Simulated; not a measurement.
Results of a calculation; reference values are marked as such.
Trend from Ac2+ to Lr2+: ionisation energy by Delta-SCF between NIST ground configurations, and size. Level of theory: Dirac Kohn-Sham, PBEsol, spin-unpolarised, spherical densities, finite nucleus; open shells are shared between the two j in proportion to 2j + 1; Fermi nuclear charge, rms radius of each element as measured or else 0.836 A^(1/3) + 0.57 fm (a radial shooting solver on a logarithmic mesh with Libxc functionals).

species  configuration  configuration of the ion  IE (eV)  NIST (eV)       kind  outermost  <r> outermost (bohr)  r at 0.001 e/bohr^3 (bohr)
Ac2+          [Rn] 7s1                      [Rn]   17.414      17.44  semi-emp.      7s1/2                  3.69                        4.53
Th2+      [Rn] 5f1 6d1                  [Rn] 5f1   17.473      18.32  semi-emp.      6d5/2                  2.90                        4.14
Pa2+      [Rn] 5f2 6d1                  [Rn] 5f2   17.821       18.6  semi-emp.      6d5/2                  2.84                        4.10
U2+           [Rn] 5f4                  [Rn] 5f3   19.242       19.8       exp.      6p3/2                  1.91                        3.85
Np2+          [Rn] 5f5                  [Rn] 5f4   20.389       19.7  semi-emp.      6p3/2                  1.87                        3.81
Pu2+          [Rn] 5f6                  [Rn] 5f5   21.464       21.1  semi-emp.      6p3/2                  1.83                        3.76
Am2+          [Rn] 5f7                  [Rn] 5f6   22.479       21.7  semi-emp.      6p3/2                  1.80                        3.71
Cm2+          [Rn] 5f8                  [Rn] 5f7   23.440       20.1  semi-emp.      6p3/2                  1.77                        3.67
Bk2+          [Rn] 5f9                  [Rn] 5f8   24.357       21.6  semi-emp.      6p3/2                  1.75                        3.63
Cf2+         [Rn] 5f10                  [Rn] 5f9   25.231       22.4  semi-emp.      6p3/2                  1.72                        3.59
Es2+         [Rn] 5f11                 [Rn] 5f10   26.068       22.7  semi-emp.      6p3/2                  1.70                        3.55
Fm2+         [Rn] 5f12                 [Rn] 5f11   26.870       23.2  semi-emp.      6p3/2                  1.67                        3.52
Md2+         [Rn] 5f13                 [Rn] 5f12   27.638       24.3  semi-emp.      6p3/2                  1.65                        3.49
No2+         [Rn] 5f14                 [Rn] 5f13   28.376       25.8  semi-emp.      6p3/2                  1.63                        3.45
Lr2+     [Rn] 5f14 7s1                 [Rn] 5f14   21.718      21.80     theory      7s1/2                  2.98                        4.02

Reference values: NIST Atomic Spectra Database (exp. = measured, semi-emp. = semi-empirical, theory = theoretical value adopted there). Spin polarisation and multiplet splitting are left out, so open shells lie too high by an amount that depends on their filling. Sharing an open shell by 2j + 1 raises it above the true ground level by a part of the spin-orbit splitting, which enters the differences from NIST.

Beside tabulated values, note that spin-unpolarised runs miss the spin-polarisation part of the exchange energy of open shells.

Time and hardware: 30 timed runs behind this took 0.22 to 0.29 s of wall time each (median 0.26 s), on one thread (processor not recorded).
